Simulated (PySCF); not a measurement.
CH2Cl, charge +1, singlet, at a GFN2-xTB geometry (a state made from the parent by changing its charge). Base run: M062X/6-31+G*, TDA (PySCF).

Input for PySCF:
```python
from pyscf import gto, scf, dft, tdscf

mol = gto.Mole()
mol.atom = '''
    C    -1.022296    0.027069   -0.039868
    Cl    0.548249   -0.014517    0.021381
    H    -1.568246    0.979122   -0.066484
    H    -1.618203   -0.894749   -0.057783
'''
mol.basis = '6-31+g*'
mol.charge = 1
mol.spin = 0
mol.verbose = 3
mol.build()

mf = dft.RKS(mol)
mf.xc = 'm062x'
mf.kernel()
td = mf.TDA()
td.nstates = 5
td.kernel()
td.analyze()
```

Each row names what was changed in the base input (with any setting that the change needs).

```json
[
 {"change": "base", "first excitation (eV)": "3.48", "oscillator strength of the first": "0.000", "second (eV)": "7.76", "core-seconds (rough)": "40"},
 {"change": "basis = def2-SVPD", "first excitation (eV)": "3.47", "oscillator strength of the first": "0.000", "second (eV)": "7.74", "core-seconds (rough)": "60"},
 {"change": "functional = pbe0", "first excitation (eV)": "3.55", "oscillator strength of the first": "0.000", "second (eV)": "8.09", "core-seconds (rough)": "10"},
 {"change": "functional = camb3lyp", "first excitation (eV)": "3.57", "oscillator strength of the first": "0.000", "second (eV)": "8.05", "core-seconds (rough)": "20"},
 {"change": "functional = lc_wpbe", "first excitation (eV)": "3.58", "oscillator strength of the first": "0.000", "second (eV)": "8.05", "core-seconds (rough)": "20"},
 {"change": "conv_tol = 1e-3", "first excitation (eV)": "3.48", "oscillator strength of the first": "0.000", "second (eV)": "7.76", "core-seconds (rough)": "30"},
 {"change": "nstates = 2", "first excitation (eV)": "3.48", "oscillator strength of the first": "0.000", "second (eV)": "7.76", "core-seconds (rough)": "50"},
 {"change": "functional = blyp", "first excitation (eV)": "[?]", "oscillator strength of the first": "0.000", "second (eV)": "[?]", "core-seconds (rough)": "20"},
 {"change": "functional = b3lyp", "first excitation (eV)": "[?]", "oscillator strength of the first": "0.000", "second (eV)": "8.03", "core-seconds (rough)": "10"},
 {"change": "functional = hf", "first excitation (eV)": "[?]", "oscillator strength of the first": "0.000", "second (eV)": "[?]", "core-seconds (rough)": "2"},
 {"change": "functional = bhandhlyp", "first excitation (eV)": "3.87", "oscillator strength of the first": "0.000", "second (eV)": "8.03", "core-seconds (rough)": "20"}
]
```

**Question.** What belongs in the gaps?

**Answer.** 
- functional = blyp, first excitation (eV): 3.31
- functional = blyp, second (eV): 7.78
- functional = b3lyp, first excitation (eV): 3.52
- functional = hf, first excitation (eV): 4.57
- functional = hf, second (eV): 8.14

An iterative solver can miss low states, so a row lists the states that it found.
